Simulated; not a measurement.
Input (RPA@PBE/cc-pVTZ):

Input:
```yaml
crystal:
  periodic: [false, false, false]
  atoms:
    - {symbol: C, position_ang: [1.89428784, 0.15471199, -0.87438666]}
    - {symbol: C, position_ang: [1.17595150, 0.91917574, 0.02036565]}
    - {symbol: C, position_ang: [0.01910744, 0.55204153, 0.68973425]}
    - {symbol: C, position_ang: [-0.69551261, -0.75074187, 0.55317062]}
    - {symbol: C, position_ang: [-1.98704153, -0.62495429, -0.27073452]}
    - {symbol: H, position_ang: [2.78792719, 0.54354564, -1.34115268]}
    - {symbol: H, position_ang: [1.59751187, -0.84970255, -1.14313423]}
    - {symbol: H, position_ang: [1.55127151, 1.91821804, 0.22296279]}
    - {symbol: H, position_ang: [-0.43978595, 1.28722678, 1.34243776]}
    - {symbol: H, position_ang: [-0.95094912, -1.12604674, 1.54995801]}
    - {symbol: H, position_ang: [-0.04704815, -1.50076067, 0.09761285]}
    - {symbol: H, position_ang: [-2.66699847, 0.10308064, 0.17608268]}
    - {symbol: H, position_ang: [-1.76477763, -0.29407036, -1.28635128]}
    - {symbol: H, position_ang: [-2.50790692, -1.58288954, -0.32731182]}
basis:
  gaussian:
    orbitals: cc-pVTZ
hamiltonian:
  xc: pbe
magnetization: {spin_polarized: true, initial_magnetization: 1}
correlation: {method: rpa, electrons: outside_noble_gas}
```

Output:

```
Functional definition: PBE
integrals: 0.70 GiB planned
1551 factors; integrals over basis functions are off by at most 1.2e-3 eV
0.39 GiB of the device are held for the grids
1.28 GiB of device memory are held for the factors and their scratch space
mean field: 1.80 GiB planned
mean field evaluation 1: about -5308.7761 eV, gradient 5.7e1 eV
mean field evaluation 2: about -5308.7602 eV, gradient 5.7e1 eV
mean field evaluation 4: about -5324.0976 eV, gradient 9.9e0 eV
mean field evaluation 8: about -5324.6205 eV, gradient 5.9e-1 eV
mean field evaluation 16: about -5324.6207 eV, gradient 1.1e-3 eV
mean field -5324.62069617 eV, -195.6762014269 hartree, gradient 9.5e-6 eV, S^2 0.763995; 0 other end points of the search recorded, 0 dependent functions left out
5 core orbitals not correlated
reference -5294.04445773 eV, -194.5525453893 hartree; 15, 14 occupied and 256, 257 virtual orbitals, 1551 factors
Total energy: -5332.14979080 eV, -195.9528905509 hartree
```

It need not be the lowest isomer of its formula.
